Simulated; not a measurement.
Reactions of C2H9BOSi, SMILES `CBO[SiH2]C`.

Gas-phase electronic energies from the program, PBE0-D4/def2-TZVP geometries. CCSD(T)/CBS is the MP2 limit (def2-TZVPP, def2-QZVPP) plus CCSD(T) − MP2 in def2-TZVPP, frozen cores. This one scheme is used for every species. Functionals use def2-TZVPP. For Ge outer-core shells are correlated without core-valence functions, which leaves a few kJ/mol of doubt a bond. Scalar relativity is left out up to krypton. Each species was taken in one conformer, which may not be the lowest.

```csv
reaction,B2PLYP (kJ/mol),MP2/CBS(def2) (kJ/mol),ωB97X-V (kJ/mol),PBE-D4 (kJ/mol)
`CBO[SiH2]C` + H₂ → `BO[SiH2]C` + CH₄,-20,-12,-16,-10
`CBO[SiH2]C` + `[BH2][GeH2][F]` → `CBO[SiH2]F` + `[BH2][GeH2][CH3]`,-72,-81,-67,-63
`CBO[SiH2]C` + `C[O][Ge]([OH])([O]C)[O]C` → `C[O][Ge]([O]C)([O]C)[O]C` + `BO[SiH2]C`,109,115,105,111
`CBO[SiH2]C` → `CB(C)O[SiH3]`,5,5,3,3
`CBO[SiH2]C` + SiH₄ → `C[SiH2]OB[SiH3]` + CH₄,32,34,30,21
`CBO[SiH2]C` + `BNC` → `CBNC` + `BO[SiH2]C`,11,9,10,12
`CBO[SiH2]C` + `CCC(=O)O` → `C[SiH2]C(=O)O` + `CBOCC`,166,176,164,147
`CBO[SiH2]C` → `BOC(C)[SiH3]`,244,251,235,228
`CBO[SiH2]C` → `B[SiH](C)CO`,396,401,380,365
`CBO[SiH2]C` + `CC=N` → `C/C=N\[SiH2]C` + `CBO`,55,53,54,43
```

Task: Give the CCSD(T)/CBS values in the same order. (Best estimate.)

Result: the program gave: -15, -78, 109, 4, 29, 10, 168, 242, 387, 56 kJ/mol.

Largest T1 diagnostic: 0.015, for `C[SiH2]C(=O)O`.

Wall-clock times of runs on species here: CCSD(T)/def2-TZVPP single point (22 runs), 0.1 s to 10 min each. They ran on 2 to 5 threads of various AMD EPYC, Arm Neoverse and Intel Xeon processors (where recorded), plus one NVIDIA H100 GPU for 2 of the runs. Some shared hosts and GPUs; development build.
